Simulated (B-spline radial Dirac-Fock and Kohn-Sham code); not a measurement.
**Binding energies of Bk³⁺**

System: the Bk³⁺ ion, configuration 1s2 2s2 2p6 3s2 3p6 3d10 4s2 4p6 4d10 4f14 5s2 5p6 5d10 5f7 6s2 6p6 6d1 (an excited configuration); nuclear rms radius 5.8153 fm (A = 247).

The run's input, task.json:

```json
{"items": [{
  "Z": 97,
  "q": 3,
  "cfg": [[1, 0, 2], [2, 0, 2], [2, 1, 6], [3, 0, 2], [3, 1, 6], [3, 2, 10], [4, 0, 2], [4, 1, 6], [4, 2, 10], [4, 3, 14], [5, 0, 2], [5, 1, 6], [5, 2, 10], [5, 3, 7], [6, 0, 2], [6, 1, 6], [6, 2, 1]],
  "A": 247,
  "rrms": 5.8153,
  "do": ["binding"]
}]}
```

Launch: `python xray_run.py task.json out`

Method: ΔSCF Dirac-Fock with Breit, self-energy and vacuum polarisation, finite nucleus, configuration average. Computed with a B-spline atomic structure program. No correlation. Energies are counted from the vacuum level.

All terms are in eV, carry their sign (relaxation lowers the binding energy) and add up to the binding energy; ⟨r⟩ is the mean radius of the orbital in the initial state.

| subshell | −ε (Koopmans) | relaxation | Breit | QED | binding energy | ⟨r⟩ (bohr) |
| --- | --- | --- | --- | --- | --- | --- |
| K (1s) | 132589.5 | -110.05 | -578.39 | -309.87 | 131591.1 | 0.013 |
| L1 (2s) | 25501.7 | -65.99 | -73.82 | -53.11 | 25308.7 | 0.052 |
| L2 (2p1/2) | 24612.8 | -72.24 | -122.31 | -5.59 | 24412.7 | 0.042 |
| L3 (2p3/2) | 19611.5 | -65.02 | -62.40 | -7.26 | 19476.8 | 0.053 |
| M1 (3s) | 6662.2 | -37.85 | -14.93 | -12.47 | 6597.0 | 0.136 |
| M2 (3p1/2) | 6256.9 | -39.61 | -25.11 | -1.70 | 6190.5 | 0.127 |
| M3 (3p3/2) | 5077.6 | -35.61 | -11.94 | -1.99 | 5028.1 | 0.147 |
| M4 (3d3/2) | 4447.7 | -39.55 | -10.84 | 0.83 | 4398.1 | 0.126 |
| M5 (3d5/2) | 4217.6 | -38.28 | -7.17 | 0.27 | 4172.4 | 0.132 |
| N1 (4s) | 1823.1 | -18.21 | -3.52 | -3.38 | 1798.0 | 0.293 |
| N2 (4p1/2) | 1636.1 | -18.44 | -6.06 | -0.38 | 1611.2 | 0.291 |
| N3 (4p3/2) | 1316.6 | -16.35 | -2.44 | -0.48 | 1297.4 | 0.328 |
| N4 (4d3/2) | 1020.7 | -16.75 | -1.88 | 0.25 | 1002.4 | 0.322 |
| N5 (4d5/2) | 962.8 | -16.15 | -0.98 | 0.11 | 945.8 | 0.333 |
| N6 (4f5/2) | 572.6 | -17.24 | -0.10 | 0.24 | 555.5 | 0.318 |
| N7 (4f7/2) | 557.0 | -16.91 | 0.30 | 0.18 | 540.6 | 0.324 |
| O1 (5s) | 456.8 | -7.64 | -0.81 | -0.87 | 447.5 | 0.605 |
| O2 (5p1/2) | 378.9 | -7.33 | -1.36 | -0.07 | 370.1 | 0.626 |
| O3 (5p3/2) | 299.0 | -6.19 | -0.45 | -0.10 | ? | 0.702 |
| O4 (5d3/2) | 181.6 | -5.41 | -0.24 | 0.07 | 176.0 | 0.774 |
| O5 (5d5/2) | 169.3 | -5.08 | -0.05 | 0.04 | 164.2 | 0.800 |
| O6,7 (5f) | 43.78 | -2.88 | 0.12 | 0.04 | 41.06 | 1.124 |
| P1 (6s) | 97.36 | -1.59 | -0.15 | -0.18 | 95.43 | 1.323 |
| P2 (6p1/2) | 71.28 | -1.36 | -0.23 | -0.01 | 69.67 | 1.445 |
| P3 (6p3/2) | 56.41 | -0.91 | -0.06 | -0.01 | 55.43 | 1.660 |
| P4,5 (6d) | 28.83 | -0.25 | 0.00 | 0.01 | 28.59 | 2.362 |

Problem. Which binding energy belongs in the row of O3 (5p3/2)?

Solution. 292.2 eV, the sum of the terms in that row (to rounding).

For the deepest level, K (1s), the Breit terms make up -0.440 % of the binding energy, QED -0.235 % and orbital relaxation -0.084 %.

Spin-orbit splittings: 2p 4935.9 eV, 3p 1162.5 eV, 3d 225.7 eV, 4p 313.8 eV, 4d 56.60 eV, 4f 14.89 eV, 5p 77.91 eV, 5d 11.81 eV.
